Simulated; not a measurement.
The same path of Cl2GaH2N + H (7 atoms, charge 0, multiplicity 2) was run twice with different band settings. Lost on the way: Ga1–Cl2. Made: Cl2–H7.

Method: UKS B3LYP-D4/def2-SVP.

Relaxed end points:

```xyz
7
Properties=species:S:1:pos:R:3
Ga 0.022 -0.143 -0.054
Cl -0.094 -1.138 1.847
N 1.600 0.027 -0.895
H 2.473 -0.323 -0.518
H 1.705 0.487 -1.792
Cl -1.773 0.635 -0.935
H 0.060 0.455 4.451
```

```xyz
7
Properties=species:S:1:pos:R:3
Ga 0.017 -0.751 -0.318
Cl 0.326 -0.539 2.873
N 1.542 -0.025 -1.079
H 2.367 -0.616 -1.161
H 1.809 0.902 -0.745
Cl -1.492 0.816 0.230
H -0.576 0.213 2.304
```

Common settings: movable images 5; climbing image yes; spring 5.0 eV/Å²; optimiser quadratic models (default); start path through a guess of the saddle point; iteration limit 60; end points relaxed.

| run | force threshold |
| --- | --- |
| 1 | 0.03 eV/Å |
| 2 | 0.2 eV/Å |

(1) What does each run give, and how far can it be trusted?

## Answers

(1) Run 1: converged after 52 iterations, highest image 0.422 eV above the first end. A vibrational analysis at the climbing image gives one clearly imaginary mode, 735i cm⁻¹: a first-order saddle point.
Run 2: converged after 21 iterations, highest image 0.446 eV above the first end. The threshold of 0.2 eV/Å is loose, so the images may lie well off the minimum-energy path. The profile has 2 maxima (images 1, 3) with wells between them (image 2): this band takes more than one step, which may be the mechanism or a detour left from its start path. The order of the point at the top wasn't checked.

Wall-clock times: B3LYP-D4/def2-SVP relaxation (2 runs, 7 atoms), 39 to 43 s each; B3LYP-D4/def2-SVP vibrational analysis, 91 s; B3LYP-D4/def2-SVP path search (2 runs, 7 atoms), 5 to 13 min each. They ran on 4 threads of Intel Xeon Platinum 8259CL (Skylake/Cascade Lake). Each time covers all that its run computed. The hosts were shared, so the times are rough. The program was a development build.
